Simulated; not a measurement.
The einsteinium ion Es3+, configuration [Rn] 5f10 (the NIST ground configuration). All-electron calculation, scalar-relativistic Kohn-Sham, PBE, spin-unpolarised, spherical densities, point nucleus. Program: a radial shooting solver on a logarithmic mesh with Libxc functionals.

Radial electron density D(r) = 4 pi r^2 rho(r):

```
   r/bohr * D(r) (the largest magnitude, 199, reaches the edge; | marks zero)
0.0006925 |     *
0.0008062 |      *
0.0009461 |        *
 0.001101 |         *
 0.001292 |           *
 0.001505 |              *
 0.001766 |                *
 0.002056 |                   *
 0.002412 |                      *
 0.002808 |                          *
 0.003295 |                             *
 0.003836 |                                *
 0.004466 |                                   *
 0.005241 |                                     *
 0.006102 |                                       *
  0.00716 |                                        *
 0.008336 |                                       *
 0.009782 |                                      *
  0.01139 |                                    *
  0.01336 |                                   *
  0.01556 |                                  *
  0.01826 |                                   *
  0.02125 |                                       *
  0.02494 |                                            *
  0.02904 |                                                 *
   0.0338 |                                                     *
  0.03967 |                                                      *
  0.04618 |                                                   *
  0.05419 |                                              *
  0.06309 |                                           *
  0.07404 |                                            *
  0.08619 |                                                *
   0.1011 |                                                    *
   0.1177 |                                                    *
   0.1382 |                                             *
   0.1609 |                                     *
   0.1873 |                                 *
   0.2198 |                                    *
   0.2558 |                                       *
   0.3002 |                                    *
   0.3495 |                           *
   0.4102 |                  *
   0.4775 |              *
   0.5603 |             *
   0.6523 |            *
   0.7655 |          *
   0.8912 |        *
    1.046 |     *
    1.218 |    *
    1.417 |   *
    1.663 | *
    1.936 |*
    2.272 |*
    2.645 *
    3.104 *
    3.614 *
    4.241 *
    4.937 *
    5.794 *
```

D(r) has 4 maxima, at r = 0.00728, 0.0378, 0.107, 0.260 bohr, and minima at 0.0153, 0.0673, 0.187 bohr, inside which lie 1.82, 10.77, 30.28 electrons.

The calculation behind this took 0.2 s of wall time on one thread (processor not recorded).
